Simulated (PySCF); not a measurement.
`O=C(O)[Si]1(O)SC=CS1` in a uniform electric field

C3H4O3S2Si.
Cartesian coordinates in Å at the GFN2-xTB level; atoms count from 1:
```xyz
13
C3H4O3S2Si angstrom
O      2.865    1.147    0.120
C      2.055    0.252    0.126
O      2.365   -1.012    0.363
Si     0.215    0.642   -0.230
O      0.155    2.233   -0.513
S     -0.631   -0.467   -1.860
C     -2.037   -1.022   -0.985
C     -2.244   -0.798    0.308
S     -1.146    0.091    1.335
H      3.319   -1.120    0.530
H      0.934    2.788   -0.469
H     -2.733   -1.577   -1.590
H     -3.121   -1.156    0.818
```

Level: wB97X-D/def2-SVPD (PySCF); nuclei fixed, core orbitals frozen in the response. Permanent dipole (0.437, -1.461, 0.305) D (1 au = 2.5417 D). Static polarisability (au):

```
x   115.51  13.31  -0.94
y    13.31  92.87   4.75
z    -0.94   4.75 105.56
```

Only the terms in μ and α are kept: μ(F) = μ + αF and ΔE = −μ·F − ½ F·αF.

(1) A field of 0.008 au (0.411 V/Å) is applied along each axis in both senses. Find the induced dipole, the size of the total dipole and the two energy terms.

(2) For the field (-0.0056, 0.0064, 0.0080) au, what is the induced dipole, and what angle does it make with the field?

(3) At what field along the permanent dipole would the induced dipole along it equal the permanent one, in this linear picture?

(4) What field makes μF equal to kT at 100 K?

(5) Induction energy −ᾱe²/2R⁴ of a unit charge at 7 Å, the molecule taken as a point?

Results:

(1) 
```csv
field along,induced x (D),induced y (D),induced z (D),total size (D),−μ·F (kJ/mol),−½F·αF (kJ/mol)
+x,2.349,0.271,-0.019,3.043,-3.611,-9.705
−x,-2.349,-0.271,0.019,2.600,+3.611,-9.705
+y,0.271,1.888,0.097,0.919,+12.073,-7.803
−y,-0.271,-1.888,-0.097,3.360,-12.073,-7.803
+z,-0.019,0.097,2.146,2.837,-2.520,-8.869
−z,0.019,-0.097,-2.146,2.455,+2.520,-8.869
```

(2) αF = (-1.447, 1.418, 2.237) D, at 5.5° to the field. The polarisability along this direction, F·αF/F², is 101.22 au, against a mean of 104.65 au.

(3) The polarisability along the dipole is 86.26 au, so F = 0.6118 au / 86.26 au = 0.0071 au = 0.36 V/Å; higher-order terms are ignored.

(4) kT = 0.3167 × 10⁻³ Eh, so F = 0.000518 au = 2.66 MV/cm.

(5) R = 13.23 bohr, so the energy is −104.6/(2 × 13.23⁴) Eh = -4.49 kJ/mol. The charge–dipole term at its most favourable orientation, −μe/R², is -9.18 kJ/mol.

One conformer (not necessarily the lowest) at the GFN2-xTB geometry, without solvent, vibrations or thermal averaging.

The pairwise dispersion term of wB97X-D wasn't added to the energies; at a given geometry it leaves orbitals and properties as they are.

Timing: the TDDFT wB97X-D/def2-SVPD run behind this (13 atoms in its input) needed 2.1 min (wall time) on one thread of Arm Neoverse N1, with a peak memory of 1.1 GiB. The host was shared with other jobs.
